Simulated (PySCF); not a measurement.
A species of formula C3H6OSi has this rotational fingerprint, computed with PBE0-D3(BJ)/def2-SVP geometry optimisation, gas phase in PySCF 2.14.0:

```
Rotational constants : A = 8085, B = 3443, C = 2525 MHz
Dipole components    : |μa| = 1.33 D, |μb| = 0.88 D, |μc| = 0.00 D
Inertial defect      : -9.13 u·Å²
κ                    : -0.67
```

Question: Which candidate fits, each taken in the one conformer that was computed?
A. `[CH:1]#[C:2][SiH2:3][O:4][CH3:5]` with C2–Si3–O4–C5 -58°
B. `CC1=CO[SiH2]1`
C. `[CH2:1]=[CH:2][SiH2:3][CH:4]=[O:5]` with C1–C2–Si3–C4 113°, C2–Si3–C4–O5 109°
D. `[CH2:1]=[CH:2][C:3](=[O:4])[SiH3:5]` with C1–C2–C3–O4 179°
E. `[SiH3:1][O:2][CH:3]1[CH:4]=[CH:5]1` with Si1–O2–C3–C4 153°

Answer: B. It is CC1=CO[SiH2]1, an asymmetric top. The candidates at the same level (rigid rotor, commonest isotopes):

| SMILES | A (MHz) | B (MHz) | C (MHz) | μa (D) | μb (D) | μc (D) | Δ (u·Å²) | point group | rotor |
| --- | --- | --- | --- | --- | --- | --- | --- | --- | --- |
| C#C[SiH2]OC | 7108 | 2539 | 1988 | 0.51 | 1.18 | 0.70 | -15.91 | C1 | asymmetric top |
| C=CC(=O)[SiH3] | 5123 | 3349 | 2074 | 1.39 | 2.42 | 0.02 | -5.92 | near Cs | asymmetric top |
| [SiH3]OC1C=C1 | 14734 | 2194 | 2061 | 1.01 | 0.77 | 0.35 | -19.46 | C1 | near-prolate asymmetric top |
| CC1=CO[SiH2]1 | 8085 | 3443 | 2525 | 1.33 | 0.88 | 0.00 | -9.13 | – | asymmetric top |
| C=C[SiH2]C=O | 10434 | 1900 | 1775 | 2.51 | 0.09 | 0.91 | -29.62 | C1 | near-prolate asymmetric top |

`[SiH3]OC1C=C1` has A 82 % too high; `C=C[SiH2]C=O` has B 45 % too low; `C=CC(=O)[SiH3]` has A 37 % too low; `C#C[SiH2]OC` has B 26 % too low. No structure here is proved a minimum.

Cost: 5 timed runs behind this (PBE0-D3(BJ)/def2-SVP geometry optimisation; inputs of 11 atoms) needed 20 to 31 s of wall time each (median 23 s), on one thread of Arm Neoverse V1 or Arm Neoverse V2. The hosts were shared, so the times are rough.
